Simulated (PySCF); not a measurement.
Isotope clusters of molecular radical cations, worked from isotope masses and abundances (centroid m/z, relative intensity):

1. 136.0470 (100.0), 137.0499 (6.4), 138.0432 (4.7)
2. 127.0248 (100.0), 128.0262 (10.9), 129.0224 (3.8)
3. 158.0491 (100.0), 159.0525 (7.8), 160.0544 (0.7)
4. 186.0078 (100.0), 187.0112 (8.8), 188.0051 (32.9), 189.0084 (2.9), 190.0101 (0.3)
5. 130.0447 (100.0), 131.0477 (7.4), 132.0413 (5.0), 133.0444 (0.3)
6. 150.0804 (100.0), 151.0839 (6.7), 152.0855 (0.6)

Lines and terms under 0.3 % are left out. Candidates, as SMILES:
A. `CC[P@](=O)(O)C(C)(C)C`
B. `CCCP(C)(C)=S`
C. `C(OC)(=O)P(CC#C)CC`
D. `CC(=O)c1coc(C(=O)Cl)c1C`
E. `N#C[C@H]1C/C(=C\F)[SiH2]1`
F. `C=C[C@@H]1CS[C@@H]1OC`

Task: Match clusters and compounds, and give each formula.

Result: 
1 = B, C5H13PS, monoisotopic mass of the neutral 136.0476 u; relative to that species, one 13C gives 5.4 % at +1, one 33S gives 0.8 % at +1 and one 34S gives 4.5 % at +2.
2 = E, C5H6FNSi, monoisotopic mass of the neutral 127.0254 u; relative to that species, one 13C gives 5.4 % at +1, one 29Si gives 5.1 % at +1, one 15N gives 0.4 % at +1 and one 30Si gives 3.3 % at +2.
3 = C, C7H11O2P, monoisotopic mass of the neutral 158.0497 u; relative to that species, one 13C gives 7.6 % at +1 and one 18O gives 0.4 % at +2.
4 = D, C8H7ClO3, monoisotopic mass of the neutral 186.0084 u; relative to that species, one 13C gives 8.7 % at +1, one 37Cl gives 32.0 % at +2 and one 18O gives 0.6 % at +2.
5 = F, C6H10OS, monoisotopic mass of the neutral 130.0452 u; relative to that species, one 13C gives 6.5 % at +1, one 33S gives 0.8 % at +1 and one 34S gives 4.5 % at +2.
6 = A, C6H15O2P, monoisotopic mass of the neutral 150.0810 u; relative to that species, one 13C gives 6.5 % at +1 and one 18O gives 0.4 % at +2.

Task: What is the mean mass of the whole cluster 6, and how does it compare with the molar mass?

Result: 150.156 u over all lines, faint ones too (the ion lacks one electron, 0.0005 u); standard atomic weights give 150.158 g/mol for C6H15O2P.

Task: Give the exact less the nominal mass of each, in mDa.

Result: C6H15O2P +81.0, C5H13PS +47.6, C7H11O2P +49.7, C8H7ClO3 +8.4, C5H6FNSi +25.4, C6H10OS +45.2 (neutral, monoisotopic).

Abundances used (%; other tables differ somewhat): 12C 98.93, 13C 1.07; 32S 94.93, 33S 0.76, 34S 4.29, 36S 0.02; 1H 99.9885, 2H 0.0115; 14N 99.632, 15N 0.368; 28Si 92.2297, 29Si 4.6832, 30Si 3.0872; 16O 99.757, 17O 0.038, 18O 0.205; 35Cl 75.78, 37Cl 24.22.

Isomers would give the same cluster, so the cluster fixes the formula at best.

Masses and patterns are calculated from tabulated isotope masses and abundances.

Run times: 6 timed runs behind this (inputs of 14 to 24 atoms) took 37 s to 2 min of wall time each (median 52 s), on one thread of Arm Neoverse N1 or Arm Neoverse V1 (where recorded). Some hosts were shared, so the times are rough.
